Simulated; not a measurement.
These are the eigenvalues of the occupied orbitals of an atom or ion with whole-number occupations (eV). All-electron calculation, scalar-relativistic Kohn-Sham, SCAN, spin-polarised, spherical densities, finite nucleus; meta-GGA in the generalised Kohn-Sham scheme; Fermi nuclear charge, rms radius of each element as measured or else 0.836 A^(1/3) + 0.57 fm. Program: a radial shooting solver on a logarithmic mesh with Libxc functionals.

1s down: -139178.2
1s up: -139178.2
2s up: -26862.59
2s down: -26862.53
2p up: -21697.78
2p down: -21697.72
3s up: -6991.836
3s down: -6991.189
3p up: -5577.625
3p down: -5576.870
3d up: -4482.727
3d down: -4482.037
4s up: -1899.522
4s down: -1898.986
4p up: -1437.628
4p down: -1437.163
4d up: -1018.629
4d down: -1018.053
4f up: -593.7176
4f down: -592.7891
5s up: -473.1307
5s down: -470.3887
5p up: -326.1958
5p down: -322.7757
5d up: -182.9370
5d down: -179.2060
6s up: -103.1244
6s down: -102.0380
6p up: -67.4684
6p down: -66.3559
5f up: -51.7273
5f down: -48.1619

Which element is it, and in what charge state? The configuration may be excited. Open shells, if any, are filled with parallel spins first.

Answer. Z = 99, einsteinium, charge +4: Es4+ in [Rn] 5f9. The list shows which subshells hold electrons but not how many an open one holds; the 1s level, -5114.7 hartree, gives Z - s = 101.1 by -(Z - s)^2/2, which with screening and relativity narrows Z to a few neighbours, and the depths of the outer levels then fix element, charge and occupations together.

Time and hardware: the calculation behind this took 0.46 s of wall time on one thread (processor not recorded).
